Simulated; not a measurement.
Reaction (formal exchange of groups at a B–Si bond): `N=CB[SiH3]` + `CCF` → `N=CBCCF` + SiH₄

Program: an electronic-structure code. Geometries: PBE0-D4/def2-TZVP. ΔE: electronic, gas phase. CCSD(T)/CBS is the MP2 limit (def2-TZVPP, def2-QZVPP) plus CCSD(T) − MP2 in def2-TZVPP, frozen cores. This one scheme is used for every species. DFT in def2-TZVPP. B3LYP here is the variant with VWN-RPA as its local correlation; programs differ in this. Each species was taken in one conformer, which may not be the lowest.

```tsv
level	ΔE (eV)
PBE-D4	-0.21
revPBE	-0.14
B3LYP	-0.25
HF/def2-SVP	-0.36
CCSD/def2-SVP	-0.37
CCSD(T)/def2-TZVPP	-0.32
SCS-MP2/def2-QZVPP	-0.34
CCSD/CBS(def2)	-0.29
```

Task: What does CCSD(T)/CBS give? (Estimate.)

Result: The calculation gave: -0.30 eV. The listed levels differ from it by 0.09, 0.16, 0.05, -0.06, -0.07, -0.02, -0.04, 0.01 eV.

Largest T1 diagnostic among the species: 0.013.

Leaving LDA and LC-ωPBE aside and taking each functional with its dispersion term where it has one, the values, not all of them listed here, spread over 0.14 eV, from ωB97M-V to PBE-D4. LDA lies −0.11 eV from PBE without D4. The D4 term adds −0.03 eV with B3LYP and −0.02 eV with PBE0; it sums over pairs of atoms, weighted by their polarisabilities, and B3LYP, whose exchange is more repulsive, gets the larger term.

CCSD(T)/CBS has its own doubt, a few kJ/mol and more with outer-core shells, so smaller differences from it don't rank the levels.

Wall-clock times of runs on species here (5 to 13 atoms): PBE-D4/def2-TZVPP single point (4 runs), 0.6 to 6 s each; LC-wPBE/def2-TZVPP single point (2 runs), 4.9 to 5.5 s each; PBE0-D4/def2-TZVP relaxation (4 runs), 2 s to 2.4 min each; PBE0-D4/def2-TZVP vibrational analysis (4 runs), 9 s to 5.5 min each. They ran on 2 to 4 threads of Arm Neoverse N1 or Intel Xeon Platinum 8375C (where recorded). Some hosts were shared with other jobs. The program was a development build.
